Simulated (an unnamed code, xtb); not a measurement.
One start relaxed at several levels (xtb for GFN2-xTB, else the unnamed code in def2-TZVP with def2 ECPs; the unnamed code runs restricted): TaCl5 (intended: SMILES [Cl][Ta]([Cl])([Cl])([Cl])[Cl]), every atom displaced at random, sigma 0.10 A.

```xyz
6

Ta     0.1638     0.1137     0.0231
Cl     0.7857     2.2832    -0.2540
Cl    -0.7929    -2.3343     0.0434
Cl    -1.8417     0.9747     0.7933
Cl     0.2350    -0.4882    -2.1669
Cl     1.4502    -0.5491     1.5611
```
Charge 0, spin multiplicity 1.

Bonds are judged by distance (1.2 times the sum of covalent radii, 1.32 for bridging hydrogen, 1.5 where pieces are held stiffly; atoms across a flat four-ring of two O, N, S or halogen bridges, and doubly bridged s-block atoms, are not joined).

```
level     first stationary point  lowering from it (kcal/mol)  final structure  point group  Cl–Ta bonds (Å)  lowest mode (cm⁻¹)  rough cost (core-s, shared machine)
--------  ----------------------  ---------------------------  ---------------  -----------  ---------------  ------------------  -----------------------------------
GFN2-xTB                 minimum                          0.0       same bonds          D3h   2.258 to 2.310                  60                                    -
PBE                      minimum                          0.0       same bonds          D3h   2.292 to 2.339                  60                                  300
PBE0                     minimum                          0.0       same bonds          D3h   2.275 to 2.321                  61                                  600
```

Spin–orbit coupling is left out, which matters for heavy atoms.
